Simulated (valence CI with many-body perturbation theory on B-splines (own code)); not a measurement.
Values are calculated unless marked as measured or tabulated.
# Hyperfine factors and g values of Rf54+

Level of theory: relativistic CI+MBPT: four valence electrons over a frozen Dirac-Fock core [Kr] 4d10, radial functions for each j: 7 s, 7 p, 7 d, 7 f, 4 g, 2 h, with the one-electron correlation potential Σ1, the two-electron term Σ2, the three-electron term Σ3, Breit, model QED; selected CI, second order for the rest, scaled by the run's own slope (own B-spline code, finite nucleus).

No measured spectrum was set against this ion. As an estimate, large intervals hold to a few tenths of a per cent, small ones and those within an open d or f shell to about a per cent. The list stops below the first excitations out of the core. The start configuration was taken from a lighter ion of the sequence.

A/g_I is the dipole constant over the nuclear g factor μ/I (μ in nuclear magnetons, uniformly magnetised nucleus), B/Q the quadrupole constant per barn. Both hold the static response of the core; the bare values leave it out. Large factors of s and p1/2 electrons are usually good to 5 to 10 %; those of open d and f shells near neutrality can be off by tens of per cent, and small factors of p3/2, d and f electrons come from cancelling terms and can be off by a factor of two or in sign, in half-filled shells by more. B is blank for J = 1/2, where it vanishes, and for nearly pure S terms. Energies count from the lowest level. Levels with J = 0 are left out.

Levels are named by their leading jj configuration (3d3/2^4 stands for four electrons in 3d with j = 3/2), which in mixed levels can hold well under half, so a name can repeat and another be missing. Letters in brackets count levels of one name in rising energy.

```tsv
Level	E (cm⁻¹)	g	A/g_I (MHz)	A/g_I bare	B/Q (MHz/b)	B/Q bare
(4f5/2^4) J=4	0	0.782	21900	21300	-16900	-15400
(4f5/2^4) J=2	53231	0.852	21000	20900	14300	13100
(4f5/2^3 4f7/2) J=5 [a]	199210	0.943	16700	16800	-11800	-10900
(4f5/2^3 4f7/2) J=4 [a]	229840	0.945	17500	17800	-15700	-14200
(4f5/2^3 4f7/2) J=1 [a]	242960	0.267	41100	38600	3290	2950
(4f5/2^3 4f7/2) J=6 [a]	247480	0.962	16500	16800	-284	-369
(4f5/2^3 4f7/2) J=7	255200	0.978	16300	16600	11700	10400
(4f5/2^3 4f7/2) J=3 [a]	257660	0.944	17700	17900	-14900	-13500
(4f5/2^3 4f7/2) J=8	260300	0.990	16000	16400	23900	21300
(4f5/2^3 4f7/2) J=2 [a]	261390	0.779	22700	22200	-6980	-6200
(4f5/2^3 4f7/2) J=3 [b]	268540	1.066	12700	13400	17400	15700
(4f5/2^3 4f7/2) J=2 [b]	281550	1.287	6270	8010	-6820	-6460
(4f5/2^3 4f7/2) J=5 [b]	302020	1.042	14000	14600	3430	2720
(4f5/2^3 4f7/2) J=4 [b]	334110	1.104	11900	12800	22700	20300
(4f5/2^3 4f7/2) J=1 [b]	358700	1.491	-3330	-1160	6000	5360
(4f5/2^3 4f7/2) J=4 [c]	382420	1.075	13000	13800	5610	4930
(4f5/2^3 4f7/2) J=6 [b]	385930	1.042	14300	14900	24300	21600
(4f5/2^3 4f7/2) J=5 [c]	411830	1.098	12800	13800	37500	33800
(4f5/2^3 4f7/2) J=3 [c]	413950	1.132	10800	11700	3310	2830
(4f5/2^3 4f7/2) J=2 [c]	414360	1.241	6420	7750	17100	15500
(4f5/2^2 4f7/2^2) J=6 [a]	428100	1.013	14100	14500	-6150	-5640
(4f5/2^2 4f7/2^2) J=7 [a]	454910	1.043	13700	14200	2320	1920
(4f5/2^2 4f7/2^2) J=8 [a]	466770	1.056	13500	14200	12100	10600
(4f5/2^2 4f7/2^2) J=4 [a]	473670	0.995	15800	16200	-15300	-13700
(4f5/2^2 4f7/2^2) J=5 [a]	476570	1.073	12100	12800	-5400	-5080
(4f5/2^2 4f7/2^2) J=2 [a]	482370	0.976	15900	16200	2950	2540
(4f5/2^2 4f7/2^2) J=3 [a]	485990	0.958	16400	16600	-11700	-10600
(4f5/2^2 4f7/2^2) J=1 [a]	496410	1.005	15500	16100	-2030	-1890
(4f5/2^2 4f7/2^2) J=2 [b]	499540	1.314	3650	5230	1590	1420
(4f5/2^2 4f7/2^2) J=9	501290	1.029	14200	14800	34900	31300
(4f5/2^2 4f7/2^2) J=8 [b]	506220	1.008	14900	15300	18500	16800
(4f5/2^2 4f7/2^2) J=4 [b]	510050	1.198	7770	8900	3640	2960
(4f5/2^2 4f7/2^2) J=5 [b]	519240	1.032	14700	15300	-4980	-4500
(4f5/2^2 4f7/2^2) J=6 [b]	520250	1.027	14300	14800	323	260
(4f5/2^2 4f7/2^2) J=2 [c]	521190	0.723	25600	25100	1410	1480
(4f5/2^2 4f7/2^2) J=4 [c]	527990	1.069	11500	12000	16100	14600
(4f5/2^2 4f7/2^2) J=3 [b]	531080	1.141	9480	10300	9770	8840
(4f5/2^2 4f7/2^2) J=7 [b]	531550	1.034	14500	15100	11000	9890
```

The calculation behind this took 2.3 min on one thread of Intel Xeon at 2.3 GHz. The host was shared, so the time is rough.
